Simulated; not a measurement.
Consider the substitution at a C–Si bond: `F[SiH2]C[SiH2]Cl` + NH₃ → `NC[SiH2]Cl` + `F[SiH3]`.

Computed with an electronic-structure code on PBE0-D4/def2-TZVP structures; ΔE is electronic, products minus reactants. CBS: MP2 limit from def2 TZ/QZ plus the TZ coupled-cluster correction, frozen cores. This one scheme is used for every species. DFT in def2-TZVPP. Each species was taken in one conformer, which may not be the lowest.

```csv
level,ΔE (kcal/mol)
CAM-B3LYP-D4,23.9
MP2/def2-QZVPP,26.8
```

What does CCSD(T)/CBS give? (Estimate.)

The calculation gave: +25.9 kcal/mol. The listed levels differ from it by -2.0, 0.9 kcal/mol.

What do rigid-rotor, harmonic-oscillator terms from PBE0-D4/def2-TZVP frequencies (298.15 K, 1 bar) make of the CCSD(T)/CBS value? (Best estimate.)

The program gave: ΔZPE = +0.2 kcal/mol, ΔH = +25.1 kcal/mol, ΔS = -9 J/(mol·K), ΔG = +25.8 kcal/mol. Modes under 50 cm⁻¹ make the entropy rough.

Largest T1 diagnostic among the species: 0.011.

In def2-TZVPP, CCSD(T) changes the Hartree–Fock value by +2.8 kcal/mol (the triples alone add +0.3 kcal/mol) and MP2 changes it by +3.9 kcal/mol. Leaving LDA and LC-ωPBE aside and taking each functional with its dispersion term where it has one, the values, not all of them listed here, spread over 2.9 kcal/mol, from BLYP-D4 to B97M-V. From BLYP to BHLYP (50 % exact exchange), in def2-TZVPP and without D4, ΔE moves by +0.8 kcal/mol.

CCSD(T)/CBS has its own doubt, a few kJ/mol and more with outer-core shells, so smaller differences from it don't rank the levels.

Wall times of runs on species here (4 to 11 atoms): BLYP-D4/def2-TZVPP single point (4 runs), 0.46 to 2 s each; PBE0-D4/def2-TZVP vibrational analysis (4 runs), 7.5 s to 2.2 min each. They ran on 2 to 4 threads of various AMD EPYC, Arm Neoverse and Intel Xeon processors (where recorded). Some hosts were shared with other jobs. The program was a development build.
